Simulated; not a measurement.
The numbers below are computed, except where a source is named.
Species: Ra3+. Configuration: [Hg] 6p5.

Level of theory: non-relativistic Kohn-Sham, BLYP, spin-unpolarised, spherical densities, point nucleus; relativity is left out, which matters for an element this heavy (a radial shooting solver on a logarithmic mesh with Libxc functionals).

Energy parts (eV):
part                       energy
total                  -628511.40
kinetic                 628399.74
electron-nucleus      -1490018.68
Hartree                 244141.08
exchange-correlation    -11033.55

Orbitals (lengths in bohr, moments of r in powers of bohr; <r^-3> diverges for s and p1/2):
orbital,occ.,eigenvalue (eV),<r^4>,<r^-3>
1s,2,-91592.70,3.923e-07,-
2s,2,-15735.88,0.00006189,-
2p,6,-15199.25,0.00003846,24480
3s,2,-3906.270,0.002023,-
3p,6,-3646.516,0.001764,5480
3d,10,-3161.173,0.001139,991.4
4s,2,-963.6799,0.04083,-
4p,6,-846.0776,0.04255,1376
4d,10,-627.5260,0.04584,226.2
4f,14,-327.0037,0.05238,55.91
5s,2,-217.3072,0.7936,-
5p,6,-173.8693,0.9969,304.0
5d,10,-99.4700,1.838,39.76
6s,2,-50.0434,19.99,-
6p,5,-38.1776,32.20,49.75

The highest occupied level is 6p at -38.178 eV. Summed over all electrons, <r^2> = 54.63 bohr^2, which gives a Langevin (diamagnetic) susceptibility term of -43.3 x 10^-6 cm^3/mol. The density falls to 0.001 e/bohr^3 at r = 3.83 bohr. The electron density at the nucleus is 4.911e+05 e/bohr^3. For comparison, the ionisation energy in NIST's Atomic Spectra Database is 41 eV (theoretical). In exact Kohn-Sham theory the highest level is minus the ionisation energy, but local and semilocal functionals leave it too shallow, through self-interaction and a potential that decays too fast; potentials with the right tail come closer.

Beside tabulated values, note that spin-unpolarised runs miss the spin-polarisation part of the exchange energy of open shells.

Run time: the run behind this took 0.11 s of wall time on one thread (processor not recorded).
